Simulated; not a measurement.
NbSe(SMe)3 (C3H9NbS3Se), relaxed as a singlet with RKS PBE-D4/def2-SVP, starting from the GFN2-xTB geometry. Force threshold 0.02 eV/Å.

In the def2 sets Nb takes a core potential; there is no spin–orbit coupling.

Start:

```xyz
17

Nb   -0.548    0.101   -0.105
Se    1.704   -0.227    0.201
S    -1.137   -0.597   -2.287
C     0.175   -1.702   -2.899
H     1.110   -1.146   -2.949
H    -0.121   -2.037   -3.890
H     0.268   -2.552   -2.224
S    -1.040    2.394    0.192
C     0.517    3.337    0.124
H     1.177    2.986    0.918
H     0.267    4.384    0.272
H     0.978    3.190   -0.852
S    -1.724   -1.194    1.488
C    -0.566   -1.665    2.813
H     0.247   -2.248    2.381
H    -1.123   -2.262    3.531
H    -0.182   -0.762    3.286
```

Task: Estimate the energy that the relaxation releases and the steps that it takes.

Result: 3.3 kcal/mol, in 11 steps; 55 s on 4 threads of Intel Xeon on a shared host. The force fell under the threshold at step 9, but the optimiser went on. No frequencies were taken in this run, so the end may be a saddle point.

Task: Does the start keep its bonding?

Result: By distances, no bond broke or formed. The bond that changes most is S8–C9, from 1.82 to 1.84 Å (atoms count from 1).

Task: Predict the relaxed structure.

Result: 
```xyz
17

Nb   -0.367    0.057   -0.058
Se    1.890   -0.270    0.243
S    -0.945   -0.326   -2.306
C     0.137   -1.679   -2.930
H     1.190   -1.340   -2.944
H    -0.200   -1.917   -3.958
H     0.042   -2.578   -2.294
S    -0.943    2.263    0.520
C     0.480    3.347    0.078
H     1.356    3.084    0.700
H     0.168    4.390    0.279
H     0.734    3.236   -0.992
S    -1.580   -1.431    1.301
C    -0.624   -1.669    2.857
H     0.340   -2.162    2.632
H    -1.236   -2.310    3.520
H    -0.440   -0.697    3.351
```
Bond lengths: 3 × Nb–S 2.35 Å; 3 × C–S 1.84 Å; 1 × Nb–Se 2.30 Å; 9 × C–H 1.11 Å.
